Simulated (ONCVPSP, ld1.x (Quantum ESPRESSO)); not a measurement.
Pseudopotentials across the periodic table

Generated with ld1.x 7.5 (TM, RRKJ, ultrasoft, PAW), atompaw 4.2 or ONCVPSP 4.0.1. The cutoff is in Ry: for ld1.x and atompaw files where the sum of valence levels is converged to 10 mRy in a Bessel basis, for ONCV files where the hardest occupied wave has 1 mHa per electron of residual kinetic energy. The error is the largest all-electron minus pseudo excitation energy over each file’s own test configurations (ionisations up to +4, promotions, holes and added fractions of an electron), all of which were solved. The labels leave out finer settings (local radius, basis sizes, second energies), which also bear on the numbers. Spin-polarised tests are not counted. The rows are a selection from randomly drawn settings: files with unsolved tests, undetermined cutoffs or missed reference levels are left out.

A true bound ghost makes a file unfit for plane-wave use even where its test errors are small: the radial tests pick states by their node count and pass the ghost by.

```tsv
element	potential	cutoff (Ry)	largest error (meV)	bound ghosts
Be	ONCV, PBE, scalar-relativistic, rc 1.60/1.65/1.60 (spd), local smoothed, core correction yes, reference 2s1, qcut 3.4/4.9/5.6, projectors 2/2/2	14	+37	none
B	TM, PBE, scalar-relativistic, rc 1.00/1.75/1.65 (spd), local smoothed, core correction no, reference 2s2 2p1	55	+107	none
C	ONCV, LDA (Perdew-Wang 92), scalar-relativistic, rc 1.10/1.45/1.55 (spd), local smoothed, core correction no, reference 2s2 2p1.75, qcut 7.2/6.6/7, projectors 2/2/2	41	+143	none
Th	ONCV, PBE, fully relativistic, rc 2.50/2.10/2.80/2.95 (spdf), local smoothed, core correction yes, reference 6s2 6p6 6d2.5 7s1.5, qcut 5.3/3.3/3.3/4.3, projectors 2/1/2/2	75	+544	none
Pu	ONCV, PBEsol, scalar-relativistic, rc 2.00/3.35/2.55/1.20 (spdf), local smoothed, core correction no, reference 5f6 6s2 6p6 7s1.75 7p0.25, qcut 5.6/4.7/4.5/10.6, projectors 2/2/2/3	110	-12	s, p, f
```

(1) Fill in the row for I: TM, PBEsol, fully relativistic, rc 1.70/2.10/1.40 (spd), local smoothed, core correction no, reference 4d10 5s2 5p5.

(2) Fill in the row for Fe: ONCV, PBE, scalar-relativistic, rc 1.05/0.80/1.15 (spd), local smoothed, core correction yes, reference 3s2 3p6 3d6, qcut 14.9/8.1/16.3, projectors 2/2/2.

(3) Fill in the row for Ni: ONCV, PBE, non-relativistic, rc 1.00/0.70/0.80 (spd), local smoothed, core correction yes, reference 3s2 3p6 3d8 4s1, qcut 10.7/12.6/13.4, projectors 2/2/2.

## Answers

(1) cutoff 110 Ry, largest error +116 meV, bound ghosts: s.

(2) cutoff 196 Ry, largest error +6.0 meV, bound ghosts: none.

(3) cutoff 268 Ry, largest error -14 meV, bound ghosts: none.

Cost: 8 timed runs behind this needed 1.8 to 7.5 s of wall time each (median 3.6 s), on one thread (processor not recorded).
